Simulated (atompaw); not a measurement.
I: PAW (atompaw) pseudisation with PBE, scalar-relativistic reference atom.

Input for atompaw 4.2.0.5:

```
I 53
GGA-PBE scalarrelativistic loggrid 1500 logderivrange -3 5 201
5 5 4 0 0 0
5 0 1
0 0 0
c
c
c
c
v
c
c
c
v
c
c
1
2.10 2.05 1.60 1.95
y
-0.75
n
y
1.8
n
custom polynom2 7 10 vanderbiltortho besselshape
2 0.5 troulliermartins
1.75
2.10
2.10
2.10
PWSCFOUT
UPFDX 0.0125d0 UPFXMIN -7.d0 UPFZMESH 53.d0
END
```

Command:

```bash
atompaw < I.input > I.log
```

The program printed (summary file):

```
[... start of the log left out ...]
   5  1      6.0000000E+00 -5.5998361E-01

 Total energy
   Total                    :   -14232.02840401151298
   Valence                  :     -378.06871653520062

 PAW parameters:
       lmax =            1
         rc =    2.1137329064859194
        irc =         1084
   rc_shape =    2.0590616597666442
    rc_vloc =    1.6123069185728598
    rc_core =    1.9539244470431019
   Vloc: Norm-conserving Troullier-Martins with l= 2;e=   5.0000E-01
   Projector type: improved polynomial pseudization + Vanderbilt ortho.
   Bessel compensation charge shape zeroed at   2.0591E+00

 Number of basis functions     4
 No.   n  nodes  l      Energy         Cp coeff         Occ
  1    5    4    0   -0.1332240E+01  0.3972143E+00  0.1000000E+01
  2  999    5    0   -0.7500000E+00  0.2205884E+00  0.0000000E+00
  3    5    3    1   -0.5599836E+00 -0.3864182E+03  0.6000000E+01
  4  999    4    1    0.1800000E+01 -0.1168379E+02  0.0000000E+00

 Eigenvalues of overlap operator (in the basis of projectors):
    1       -4.19343662E+01
    2       -4.06936872E-01
    3        4.72224588E+00
    4        5.29483964E+07

The overlap operator has at least one negative eigenvalue!
It might be not positive definite...
Program is stopping.
This probably means that your projectors are too similar
or that your PAW basis is incomplete.
Advice: try to change your input parameters (f.i. : reference energies).
```

The run stopped because the overlap operator built from these waves and projectors is not positive definite.

The run took about 3.4 s on one core of a shared server CPU.
